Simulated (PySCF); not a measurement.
# Finite-field polarisability of Ag(2+) (silver, charge +2)

[Kr] 4d9, 2D determinant. Calculation: PySCF 2.14, in x2c-TZVPPall with one added diffuse shell each of s, p, d, f type (9s7p7d3f1g, 95 functions); the spin-free X2C one-electron Hamiltonian (Gaussian nucleus). Frozen: [Kr]. Energy changes in a uniform field (μhartree):

| axis | F (au) | HF | MP2 | CCSD | CCSD(T) |
| --- | --- | --- | --- | --- | --- |
| x | 0.0061 | -99.268 | -103.421 | -102.313 | -103.144 |
| x | 0.0122 | -397.735 | -415.139 | -410.644 | -414.076 |
| z | 0.0059 | -99.804 | -104.268 | -103.050 | -103.999 |
| z | 0.0118 | -399.293 | -417.169 | -412.294 | -416.095 |

By symmetry the remaining axis equals x.

Question: Derive α along x at CCSD(T) from the two fields.

Answer: With ΔE = −αF²/2 − γF⁴/24, α = −(16 ΔE(F) − ΔE(2F))/(6F²) = 5.537 bohr³.

Question: And the mean polarisability at each level?

Answer: The components xx, yy, zz at CCSD(T) are 5.537, 5.537, 5.975, the third axis being equal by symmetry to one of the two computed. Means: HF 5.466, MP2 5.698, CCSD 5.635, CCSD(T) 5.683 bohr³.
